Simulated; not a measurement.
Series Co(CO)4X: PBE0-D4/def2-SVP single points on relaxed structures, gas phase. Binding counts from free atoms in the multiplicity of their measured ground term, without zero-point energy. Singlets are spin-restricted. Names give formal oxidation states. The structures are stationary points that may keep the symmetry of their start. Remarks come from the PBE and PBE0 runs and from stability tests at other levels; not every state was tested.

```csv
species,atoms,state,geometry,HOMO (eV),LUMO (eV),gap (eV),binding per atom (eV),lowest of the spins relaxed,point group (within 0.1 Å),remarks
CoF(CO)4 (CoC4O4F),10,singlet,r2SCAN-D4/def2-SVP,-7.66,-2.00,5.66,5.38,–,C3v,–
CoH(CO)4 (C4HCoO4),10,singlet,r2SCAN-D4/def2-SVP,-7.57,-0.94,6.63,5.34,–,C3v,–
CoBr(CO)4 (CoC4BrO4),10,singlet,PBE0-D4/def2-SVP,-7.24,-2.40,4.85,5.30,–,C3v,–
CoCl(CO)4 (CoC4ClO4),10,singlet,r2SCAN-D4/def2-SVP,-7.49,-2.38,5.12,5.33,–,C3v,–
Co(CCH)(CO)4 (C6HCoO4),12,singlet,PBE-D4/def2-SVP,-7.20,-1.43,5.77,5.50,–,C3v,–
Co(PH2)(CO)4 (C4H2CoO4P),12,singlet,r2SCAN-D4/def2-SVP,-7.06,-1.54,5.52,4.92,–,–,–
Co(GeH3)(CO)4 (C4H3CoGeO4),13,singlet,r2SCAN-D4/def2-SVP,-7.61,-1.22,6.39,4.75,"singlet, of singlet/triplet",C3v,–
Co(GeMe3)(CO)4 (C7H9CoGeO4),22,singlet,r2SCAN-D4/def2-SVP,-7.31,-0.90,6.41,4.63,–,C3v,restricted SCF unstable in HF
```

The gap (eV) runs from 4.85 (CoBr(CO)4) to 6.63 (CoH(CO)4).

Time and hardware: 28 of the runs behind this (inputs of 10 to 22 atoms) needed 1.9 to 46 s of wall time each (median 9 s), on 2 to 4 threads of various AMD EPYC and Arm Neoverse processors, plus one NVIDIA H100 GPU for 7 of the runs. The hosts and some GPUs were shared, so the times are rough. The program was a development build.
